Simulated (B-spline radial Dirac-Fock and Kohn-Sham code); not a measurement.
**Am⁶⁰⁺: scattering cross sections and density moments**

System: americium as Am⁶⁰⁺, configuration [Ar] 3d10 4s2 4p5.

The run's input, task.json:

```json
{"items": [{
  "Z": 95,
  "q": 60,
  "cfg": [[1, 0, 2], [2, 0, 2], [2, 1, 6], [3, 0, 2], [3, 1, 6], [3, 2, 10], [4, 0, 2], [4, 1, 5]],
  "A": 243,
  "rrms": 5.9048,
  "do": ["scatter"],
  "s": [0.0, 0.05, 0.06, 0.07, 0.09, 0.1, 0.13, 0.15, 0.18, 0.22, 0.27, 0.32, 0.39, 0.47, 0.57, 0.69, 0.84, 1.01, 1.22, 1.48, 1.78, 2.16, 2.61],
  "pz": [0, 0.1, 0.2, 0.3, 0.4, 0.5, 0.6, 0.8, 1.0, 1.2, 1.4, 1.6, 1.8, 2.0, 2.5, 3.0, 4.0, 5.0, 7.0, 10.0, 15.0, 20.0, 30.0, 40.0, 60.0, 100.0],
  "hv_scatter": [2000, 10000, 17479.3, 20000, 30000, 50000, 500000, 1000000]
}]}
```

Launch: `python xray_run.py task.json out`

Model: relativistic Hartree-Fock (Dirac-Fock) wave functions, averaged over the configuration. Program: a radial B-spline solver.

| Item | Value |
| --- | --- |
| Sum of ⟨r⟩ | 4.847 bohr |
| Sum of ⟨r²⟩ | 1.049 bohr² |
| Sum of ⟨1/r⟩ | 703.23 per bohr |
| Langevin diamagnetic susceptibility | -0.831 × 10⁻⁶ cm³/mol |
| Lamb shielding (α²/3)Σ⟨1/r⟩ | 12480 ppm |

Coherent scattering is the Thomson cross section weighted by f₀², without anomalous dispersion; incoherent scattering is Klein-Nishina weighted by S. The Lamb formula is the non-relativistic shielding expression. Electron correlation is left out. A dash stands where the photon energy is too low for the approximation behind that column; near and below the binding energies the other columns are rough too.

```csv
hν (keV),coherent (b),incoherent (b),incoherent per electron (b)
2,810.3,–,–
10,712.7,–,–
17.4793,569.0,3.167,0.0905
20,522.3,3.750,0.107
30,372.2,5.745,0.164
50,207.5,8.336,0.238
500,4.806,9.407,0.269
1000,1.296,7.168,0.205
```

Incoherent scattering overtakes coherent scattering between 50 and 500 keV.

Values without a named source are computed, but for edge energies of neutral atoms, which are taken from tables.
